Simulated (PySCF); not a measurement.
UHF on No⁷⁷⁺ (nobelium, charge +77)

Configuration: [Ar] 3d7, high-spin 4F determinant. Computed with PySCF 2.14 in an even-tempered Gaussian basis (16 s from 27 bohr⁻², ratio 2.5; 13 p from 35 bohr⁻², ratio 2.5; 7 d from 35 bohr⁻², ratio 2.5; 4 f from 130 bohr⁻², ratio 2.7; 3 g from 200 bohr⁻², ratio 2.7), with the spin-free X2C one-electron Hamiltonian (Gaussian nucleus).

- Total energy: -30094.312095 hartree
- One-electron energy: -33355.7645 hartree
- Hartree (Coulomb) energy: 3616.2298 hartree
- Exchange energy: -354.7774 hartree
- ⟨S²⟩: 3.7501
- ⟨L²⟩: 12.001
- Sum of ⟨r⟩: 2.197 bohr
- Sum of ⟨r²⟩: 0.2750 bohr²

```csv
shell,electrons,mean orbital energy (eV),spread (eV),"rms radius, mean of both spins (bohr)"
1s α,1,-156300.5,0,0.0129
1s β,1,-156299.8,0,0.0129
2s α,1,-35387.0,0,0.0523
2s β,1,-35351.9,0,0.0523
2p α,3,-29673.9,0,0.0507
2p β,3,-29633.6,0,0.0507
3s α,1,-13233.9,0,0.131
3s β,1,-13182.1,0,0.131
3p α,3,-11623.8,0,0.136
3p β,3,-11564.7,0,0.136
3d α,5,-10425.8,11.552,0.124
3d β,2,-10393.6,0,0.124
```

Spin-orbit coupling is strong in this species (close to jj coupling), so the high-spin LS determinant is a model state, not a physical level.

Densities and radii are taken from the X2C orbitals without a picture-change correction, which distorts them close to the nucleus.

Spin-orbit constants ζ (cm⁻¹) from the X2C one-electron operator on these orbitals: bare nucleus, nucleus screened by l(l+1)(2l+1)/3 electrons, and screened by the Breit-Pauli mean field of the electrons.

```json
{"shell": "2p", "bare": "29690000", "screened nucleus": "29100000", "mean field": "28970000"}
{"shell": "3p", "bare": "7697000", "screened nucleus": "7546000", "mean field": "7521000"}
{"shell": "3d", "bare": "1133000", "screened nucleus": "1022000", "mean field": "1010000"}
```

To first order the Landé constant is A = -336600 cm⁻¹, so the lowest level has J = 9/2 and lies 188 eV below the centre of the term. This holds in LS coupling only, and this species is close to jj coupling.
